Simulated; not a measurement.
Values are calculated unless marked as measured or tabulated.
All-electron atom: Bi2+ in [Hg] 6p0.5 7s0.5 (fractional occupations, a model configuration). Level of theory: Dirac Kohn-Sham, exchange-only LDA, spin-unpolarised, spherical densities, finite nucleus; open shells fill j = l - 1/2 first; Fermi nuclear charge, rms radius 5.5211 fm (a radial shooting solver on a logarithmic mesh with Libxc functionals).

Radial electron density D(r) = 4 pi r^2 rho(r):

r (bohr),D(r) (e/bohr)
0.002565,46.68
0.003532,66.18
0.004865,88.38
0.006699,109.0
0.009226,121.3
0.0127,120.4
0.0175,110.9
0.02409,110.5
0.03345,133.2
0.04606,155.7
0.06343,142.9
0.08735,124.0
0.1203,143.6
0.1657,131.9
0.2281,86.70
0.3142,97.13
0.4361,81.28
0.6006,38.77
0.8271,26.50
1.139,17.46
1.569,7.723
2.16,2.725
2.975,0.6937
4.097,0.2220
5.687,0.1062
7.832,0.01777
10.79,0.0005872

D(r) has 4 maxima, at r = 0.0106, 0.0487, 0.135, 0.346 bohr, and minima at 0.0209, 0.0867, 0.245 bohr, inside which lie 2.03, 11.04, 30.05 electrons.

The calculation behind this took 0.18 s of wall time on one thread of Arm Neoverse V2. The host was shared with other jobs.
